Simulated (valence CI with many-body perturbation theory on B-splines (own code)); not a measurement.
**Cf⁹¹⁺ in brief**

Calculated by configuration interaction combined with many-body perturbation theory (CI+MBPT): five valence electrons over a frozen Dirac-Fock core [He], radial functions for each j: 11 s, 11 p, 10 d, 8 f, 5 g, 2 h, with the one-electron correlation potential Σ1, the two-electron term Σ2, the three-electron term Σ3, Breit, model QED; selected CI, second order for the rest, scaled by the run's own slope (own B-spline code, finite nucleus).

No measured spectrum was set against this ion. As an estimate, large intervals hold to a few tenths of a per cent, small ones and those within an open d or f shell to about a per cent. Among the levels kept, up to 7700 cm⁻¹ of a level comes from second order outside the variational space, and about a tenth of that is noise between levels of different J, which matters for small intervals.

Levels are named by their leading jj configuration (3d3/2^4 stands for four electrons in 3d with j = 3/2), which in mixed levels can hold well under half, so a name can repeat and another be missing.

Rates and lifetimes use the calculated energies. Strong lines usually hold to 10 to 20 %, long lifetimes can be off by a factor of two.

Question: What is the ground level?

Answer: (2s^2 2p1/2^2 2p3/2) J=3/2, composition 50 % 2s2 2p3 2P° + 28 % 2s2 2p3 2D° + 23 % 2s2 2p3 4S°, g = 1.274.

Question: What is the ionisation energy?

Answer: 30458 eV; NIST lists 30500 ± 300 eV (theoretical).

Question: How well does LS coupling describe the low levels?

Answer: Among the lowest 20 levels the leading LS term, summed over configurations, holds 64 % on average. For single configurations the figures are 64 % in LS and 100 % in jj coupling. Terms mix most in the J = 3/2 level at 16948 eV, where the leading one holds 36 %.

Question: Among levels below 27896 eV, which E1 lines absorb most strongly from the ground level?

Answer: to (2s^2 2p1/2^2 3d5/2) J=5/2 at 0.07107 nm, f = 0.539; to (2s^2 2p1/2 2p3/2 3d3/2) J=5/2 at 0.05493 nm, f = 0.433; to (2s^2 2p1/2 2p3/2 3d3/2) J=3/2 at 0.05491 nm, f = 0.258.

Question: Where does the other parity begin?

Answer: At (2s 2p1/2^2 2p3/2^2) J=5/2, 5979 eV.

Question: Name the longest-lived excited levels whose lifetime is computed, and their main decay.

Answer: (2s^2 2p1/2 2p3/2^2) J=5/2 at 5443 eV lives 3.99 ps, mostly by M1 to (2s^2 2p1/2^2 2p3/2) J=3/2; (2s^2 2p1/2 2p3/2^2) J=1/2 at 5531 eV lives 1.39 ps, mostly by M1 to (2s^2 2p1/2^2 2p3/2) J=3/2.

Cost: the run behind this took 2.4 min (wall time) on one thread of Arm Neoverse V1. The host was shared, so the time is rough.
